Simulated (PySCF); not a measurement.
In(F)2(OH)(OH2) (F₂H₃InO₂), SMILES O.[F][In]([F])[OH] (of its parts, which are bonded in the computed structure), neutral, multiplicity 1.

The structure is a stationary point at B3LYP-D3(BJ)/def2-SVP. The def2 effective core potentials stand for the cores of In; spin–orbit coupling is left out. The values are those of a single conformer.

The numbers are results of PySCF 2.14.0 with TDA-PBE/def2-SVPD, not measurements.

Vertical excitations. The molecule is in vacuum.

Q: Give excitation energies, oscillator strengths and character. (An estimate is asked for; the answer gives what the named calculation found.)

A: 
```json
[
 {"state": "S1", "energy (eV)": "4.34", "λ (nm)": "285", "f": "0.017", "main pairs": "HOMO→LUMO 99 %"},
 {"state": "S2", "energy (eV)": "5.31", "λ (nm)": "234", "f": "0.044", "main pairs": "HOMO−1→LUMO 46 %, HOMO−2→LUMO 44 %"},
 {"state": "S3", "energy (eV)": "5.40", "λ (nm)": "230", "f": "0.008", "main pairs": "HOMO−3→LUMO 88 %"},
 {"state": "S4", "energy (eV)": "5.41", "λ (nm)": "229", "f": "0.030", "main pairs": "HOMO−2→LUMO 36 %, HOMO−4→LUMO 35 %, HOMO−1→LUMO 15 %, HOMO−5→LUMO 11 %"},
 {"state": "S5", "energy (eV)": "5.53", "λ (nm)": "224", "f": "0.047", "main pairs": "HOMO−4→LUMO 60 %, HOMO−2→LUMO 13 %"},
 {"state": "S6", "energy (eV)": "5.91", "λ (nm)": "210", "f": "0.051", "main pairs": "HOMO−5→LUMO 66 %, HOMO→LUMO+1 13 %, HOMO−1→LUMO 12 %"},
 {"state": "S7", "energy (eV)": "6.45", "λ (nm)": "192", "f": "0.028", "main pairs": "HOMO→LUMO+1 74 %"},
 {"state": "S8", "energy (eV)": "6.62", "λ (nm)": "187", "f": "0.017", "main pairs": "HOMO−6→LUMO 65 %, HOMO−7→LUMO 24 %"},
 {"state": "S9", "energy (eV)": "6.97", "λ (nm)": "178", "f": "0.059", "main pairs": "HOMO−7→LUMO 57 %, HOMO−6→LUMO 14 %, HOMO−3→LUMO+1 10 %"},
 {"state": "S10", "energy (eV)": "6.99", "λ (nm)": "177", "f": "0.014", "main pairs": "HOMO−1→LUMO+1 81 %"},
 {"state": "T1", "energy (eV)": "3.94", "λ (nm)": "315", "f": "0", "main pairs": "HOMO→LUMO 100 %"},
 {"state": "T2", "energy (eV)": "4.48", "λ (nm)": "277", "f": "0", "main pairs": "HOMO−1→LUMO 98 %"},
 {"state": "T3", "energy (eV)": "5.02", "λ (nm)": "247", "f": "0", "main pairs": "HOMO−2→LUMO 96 %"},
 {"state": "T4", "energy (eV)": "5.09", "λ (nm)": "243", "f": "0", "main pairs": "HOMO−3→LUMO 97 %"}
]
```
Triplets are in the Tamm–Dancoff approximation.
